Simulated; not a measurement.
**Molecular dynamics of ZnH$_{20}$Cl$_{2}$O$_{10}$**

input.yaml

```yaml
accuracy: low
crystal:
  lattice:
    - [7.15309, 0.0, 0.0]
    - [0.0, 7.15309, 0.0]
    - [0.0, 0.0, 7.15309]
  atoms:
    - { symbol: O, position: [0.89678213, 0.15936706, 0.58827114] }
    - { symbol: H, position: [0.77113026, 0.20990894, 0.55509006] }
    - { symbol: H, position: [0.89664045, 0.14084513, 0.73209914] }
    - { symbol: O, position: [0.54202564, 0.22025297, 0.47880418] }
    - { symbol: H, position: [0.55117413, 0.10697967, 0.40353922] }
    - { symbol: H, position: [0.4527075, 0.2986636, 0.40721008] }
    - { symbol: O, position: [0.17273986, 0.84111873, 0.49268867] }
    - { symbol: H, position: [0.25303351, 0.75434656, 0.56559634] }
    - { symbol: H, position: [0.24085155, 0.87627662, 0.37495755] }
    - { symbol: O, position: [0.8811656, 0.34456501, 0.17531285] }
    - { symbol: H, position: [0.91650558, 0.45412303, 0.10018907] }
    - { symbol: H, position: [0.99008844, 0.33473968, 0.25852332] }
    - { symbol: O, position: [0.34140113, 0.9161253, 0.17158707] }
    - { symbol: H, position: [0.27232165, 0.82682505, 0.08823976] }
    - { symbol: H, position: [0.4697147, 0.86671878, 0.18539029] }
    - { symbol: O, position: [0.41633274, 0.60204739, 0.67159818] }
    - { symbol: H, position: [0.33691695, 0.59674486, 0.7868927] }
    - { symbol: H, position: [0.41187736, 0.47534672, 0.62113711] }
    - { symbol: O, position: [0.39959707, 0.24766816, -0.0121794] }
    - { symbol: H, position: [0.53510938, 0.25711264, -0.00665005] }
    - { symbol: H, position: [0.37636972, 0.11881977, 0.0342435] }
    - { symbol: O, position: [0.86676452, 1.07280636, -0.07273074] }
    - { symbol: H, position: [0.88604389, 1.16369009, 0.03190571] }
    - { symbol: H, position: [0.91253508, 0.9502257, -0.03319278] }
    - { symbol: O, position: [0.77314226, 0.72106053, 0.69792673] }
    - { symbol: H, position: [0.64034189, 0.68008833, 0.67598249] }
    - { symbol: H, position: [0.84982732, 0.60604326, 0.71368326] }
    - { symbol: O, position: [0.25859084, 0.4029053, 0.2969426] }
    - { symbol: H, position: [0.23024638, 0.53376772, 0.27107025] }
    - { symbol: H, position: [0.30245166, 0.35787605, 0.17120457] }
    - { symbol: Zn, position: [0.90229307, -0.10662656, 0.51060442] }
    - { symbol: Cl, position: [1.1103758, 0.654295, 0.94963759] }
    - { symbol: Cl, position: [0.74023366, 0.81721332, 0.25964521] }
basis:
  ecutwfc: 420.0
kpoints:
  mp_grid: { grid: [1, 1, 1] }
hamiltonian:
  xc: pbe
  dispersion: d3bj
scf:
  occupations: { method: fermi_dirac, width: 0.02 }
  lower_state_search: "off"
md:
  timestep: 0.5
  n_steps: 300
  ensemble: nvt_langevin
  temperature: 700.0
  initial_velocities: maxwell_boltzmann
  seed: 742542
  friction: 0.02
```

Run as:

```bash
$ dft run input.yaml --threads 1 --pin off --max-ram 3072MiB --backend cpu --events-out ev --progress --plain --runs-dir out
```

It starts from a partly relaxed structure (largest force component 0.87 eV/Å).

Output, in part (step lines):

```
md step     0: t =     0.00 fs  T =   678.8 K  F+E_penalty+E_count = -11478.94746085 eV  E_kin = 2.895424 eV  (9 SCF iters)
[... lines left out ...]
```

The steps, from the saved trajectory:

```csv
time (fs),T (K),potential energy less start (eV)
0.0,679,0.000
5.0,515,0.814
10.0,504,1.329
15.0,448,1.598
20.0,401,1.620
25.0,435,1.761
30.0,429,1.576
35.0,466,1.489
40.0,479,1.463
45.0,495,1.343
50.0,468,1.353
55.0,430,1.544
60.0,471,1.606
65.0,524,1.621
70.0,577,1.461
75.0,513,1.796
80.0,561,1.803
85.0,572,1.907
90.0,621,2.051
95.0,595,2.004
100.0,655,2.057
105.0,782,1.913
110.0,625,2.462
115.0,708,2.367
120.0,605,3.148
125.0,602,2.979
130.0,696,2.696
135.0,729,2.410
140.0,948,1.996
145.0,811,2.753
150.0,807,2.600
```

The run went to its last step. A run of 0.15 ps of so small a system gives no equilibrium averages. Limits of this set-up: coarse k mesh, low accuracy level.

Mean squared displacements from the first frame to the last, about the centre of mass: O 0.29 Å², H 0.61 Å², Zn 0.12 Å², Cl 0.15 Å².

Last frame:

```xyz
33
Lattice="7.1531 0.0000 0.0000 0.0000 7.1531 0.0000 0.0000 0.0000 7.1531" Properties=species:S:1:pos:R:3
O 6.585 1.157 4.262
H 5.955 1.802 3.827
H 6.098 1.155 5.152
O 3.937 1.602 3.118
H 3.747 0.718 2.869
H 4.602 1.933 2.525
O 1.122 5.795 3.668
H 1.375 6.250 4.507
H 1.540 6.335 2.928
O 6.112 2.602 1.691
H 5.635 3.301 1.117
H 6.928 3.050 2.172
O 2.091 7.126 1.268
H 1.393 6.641 0.663
H 2.854 6.644 1.136
O 3.792 3.854 4.941
H 3.357 3.763 5.836
H 3.072 3.641 4.349
O 3.575 2.297 -0.132
H 4.403 2.170 -0.607
H 3.092 1.492 0.087
O 6.335 7.829 -0.219
H 6.077 8.286 0.626
H 6.274 6.784 -0.212
O 5.726 5.533 5.127
H 4.914 5.008 5.149
H 6.571 5.095 5.340
O 1.988 3.236 2.255
H 2.536 3.710 1.599
H 2.586 2.428 2.270
Zn 6.271 -0.876 3.508
Cl 7.716 5.029 6.926
Cl 4.813 6.049 1.848
```

The run took 9.8 min on 1 thread of Arm Neoverse V2, with other jobs on the host, peak memory 0.43 GiB.
